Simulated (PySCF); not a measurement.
## Working out the ionisation energy of Rn²⁺

Rn²⁺ [Xe] 4f14 5d10 6s2 6p4 (3P) → Rn³⁺ [Xe] 4f14 5d10 6s2 6p3 (4S). All numbers are calculated (PySCF 2.14, a scalar-relativistic core potential, in aug-cc-pVDZ-PP with ECP60MDF). Frozen: 5s2 5p6 5d10. Energies in hartree (1 hartree = 27.21139 eV):

| part | Rn²⁺ (lower) | Rn³⁺ (upper) |
| --- | --- | --- |
| UHF | -286.444788 | -285.436570 |
| MP2 opposite-spin | -0.037070 | -0.026814 |
| MP2 same-spin | -0.012701 | -0.010048 |

Task: What does Hartree-Fock give?

Result: (-285.436570) − (-286.444788) = 1.008218 hartree = 27.435 eV.

Task: What do MP2 and SCS-MP2 (6/5 opposite-spin, 1/3 same-spin) give?

Result: The opposite-spin parts differ by 0.279 eV and the same-spin parts by 0.072 eV. MP2: 27.435 + (0.279) + (0.072) = 27.786 eV. SCS-MP2: 27.435 + 1.2 × (0.279) + (0.072)/3 = 27.794 eV.

Reference: 29.4 ± 1 eV (semi-empirical (NIST evaluation); NIST Atomic Spectra Database, ionization energies), between the lowest levels; spin-orbit coupling is absent from the calculation.

A double-zeta basis recovers only part of the correlation energy.

What remains against the reference includes basis incompleteness, the frozen core and correlation beyond second order.
